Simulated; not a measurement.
A structure relaxed at PBE-D4/def2-SVP, charge 0, singlet:

Cartesian coordinates in Å:
```
Si -0.800 0.255 -2.226
Si -2.851 1.591 -0.298
Si -3.424 -1.255 -1.469
Si -0.679 -2.251 -0.368
Si -2.730 -0.921 1.566
Si -0.223 3.091 -1.071
Si 1.828 1.741 -3.014
Si 1.948 -0.752 -1.141
Si 2.534 2.082 0.017
Si -0.098 0.576 0.783
Si 0.020 -1.929 2.652
Si 2.655 -0.425 1.877
Si 2.071 -3.268 0.701
C -2.645 0.442 -1.801
C -0.006 1.948 -2.577
C -2.065 3.275 -0.669
C 0.094 -0.552 -0.750
C -1.956 0.766 1.160
C -2.526 -2.013 0.021
C 0.235 -3.024 1.111
C -1.824 -1.712 3.030
C 0.679 2.269 0.385
C 2.687 0.962 -1.513
C 2.809 -1.555 0.354
C 3.406 1.271 1.491
C 0.801 -0.244 2.249
H -0.655 -0.628 -3.445
H -4.319 1.756 0.024
H -3.282 -2.146 -2.679
H -4.899 -1.110 -1.177
H -0.533 -3.151 -1.573
H -4.197 -0.753 1.885
H 0.390 4.442 -1.361
H 1.984 0.858 -4.228
H 2.447 3.080 -3.339
H 2.113 -1.642 -2.351
H 3.141 3.434 -0.274
H 0.729 -2.557 3.830
H 3.359 -1.056 3.056
H 2.227 -4.164 -0.504
H 2.786 -3.925 1.857
H -3.156 0.903 -2.677
H -0.531 2.401 -3.449
H -2.590 3.753 -1.525
H -2.191 3.947 0.208
H -2.057 1.424 2.055
H -2.967 -3.015 0.229
H -0.220 -4.021 1.314
H -2.277 -2.701 3.262
H -1.948 -1.076 3.933
H 0.562 2.918 1.284
H 3.767 0.827 -1.752
H 3.889 -1.677 0.106
H 4.490 1.160 1.270
H 3.320 1.929 2.384
H 0.683 0.421 3.137
```

(1) Give its formula and point group.

(2) Summarise the bond lengths by kind (pairs closer than 1.2 times the sum of covalent radii, bridged metal pairs left out).

Answers

(1) C13H30Si13, a nanocrystal cut from zinc blende SiC (hydrogen-capped). Point group C3v (tolerance 0.1 Å).

(2) 37 × C–Si 1.89 to 1.91 Å; 15 × H–Si 1.51 Å; 15 × C–H 1.11 Å.

Single mean-field runs in def2-SVP are fitted with def2-universal-jkfit.

Time and hardware: the PBE-D4/def2-SVP relaxation behind this (56 atoms in its input) took 29 s of wall time on one NVIDIA H100 GPU, with 2 threads of AMD EPYC 7R13. Launch command: `dft run in.yaml --threads 2 --pin off --events-out ev --progress --plain --max-ram 32768MiB --backend cuda --devices 0, --max-vram 18GiB`. The host and GPU were shared, and the program was a development build.
